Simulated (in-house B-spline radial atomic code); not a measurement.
## Removing one electron from Th²²⁺

Closed shell [Xe] 4f14. Computed with an all-electron radial atomic-structure program (B-spline basis): Koopmans values of Dirac-Hartree-Fock plus a diagonal self-energy, in second order or with its direct term screened (direct RPA, with the hole-particle interaction, or full time-dependent Hartree-Fock), linearised in energy; no-pair Dirac-Coulomb Hamiltonian, finite nucleus. Shifts add to the Koopmans value (the ΔSCF shift is orbital relaxation alone); the final value takes TDHF screening with Breit and QED.

Command:
```bash
python run_mb.py task.json out
```
Settings (nuclear radius in fm, box in bohr, cutoff in hartree):
```
basis_form          2
Z                   90
core_configuration  [Xe] 4f14
rms_radius          5.7848
mass_number         232
speed_of_light      137.036
box_radius          4.388
lmax                7
intervals           58
virtual_cutoff      32400.0
```

Cost of the run: 88 s on 1 thread of Intel(R) Xeon(R) Platinum 8488C, with other jobs on the host.

Energies in eV:

| subshell | Koopmans | ΔSCF shift | second order | direct RPA | hole-particle | TDHF | Breit + QED | final |
| --- | --- | --- | --- | --- | --- | --- | --- | --- |
| 5p3/2 | 632.72 | -0.592 | ? | ? | ? | ? | ? | ? |
| 5p1/2 | 689.60 | -0.776 | 0.880 | 0.984 | 0.852 | 0.875 | -1.191 | 689.29 |

(1) What does the self-energy do to 5p3/2?

Results:

(1) It shifts the removal energy by 1.323 eV in second order, 1.116 with direct RPA, 1.142 with the hole-particle term and 1.190 with TDHF screening (quasi-particle weight 0.991); Breit and QED add -0.596 eV. The final value is 633.32 eV, against 650 ± 40 eV (NIST, tabulated theory).
